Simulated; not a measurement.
Reaction (formal exchange of groups at the Si–C bond): `C[SiH2][SiH2]F` + `CC1=CS1` → `F[SiH2][SiH3]` + `CCC1=CS1`

Program: an electronic-structure code. Geometries: PBE0-D4/def2-TZVP. ΔE: electronic, gas phase. CCSD(T)/CBS adds triple-zeta CCSD(T) − MP2 to the extrapolated MP2 energy (def2 sets, frozen cores). DFT in def2-TZVPP. One conformer a species, not always the lowest.

Problem. Is it downhill or uphill in electronic energy at CCSD(T)/CBS, and by how much? (An estimate is asked.)

Solution. Computed: Uphill: ΔE = +0.40 eV.

Problem. What do these levels give: r2SCAN-D4, PBE0-D4, ωB97X-V, CCSD(T)/def2-TZVPP, SCS-MP2/def2-QZVPP, CCSD/CBS(def2)? (Best estimate.)

Solution. The program gave: r2SCAN-D4 0.44, PBE0-D4 0.42, ωB97X-V 0.39, CCSD(T)/def2-TZVPP 0.37, SCS-MP2/def2-QZVPP 0.38, CCSD/CBS(def2) 0.39 eV.

Largest T1 diagnostic among the species: 0.012.

Wall times of runs on species here: PBE0-D4/def2-TZVP vibrational analysis (3 runs), 40 to 95 s each. They ran on 2 to 4 threads of AMD EPYC 7B13 or Arm Neoverse V2 (where recorded). Some shared hosts; development build.
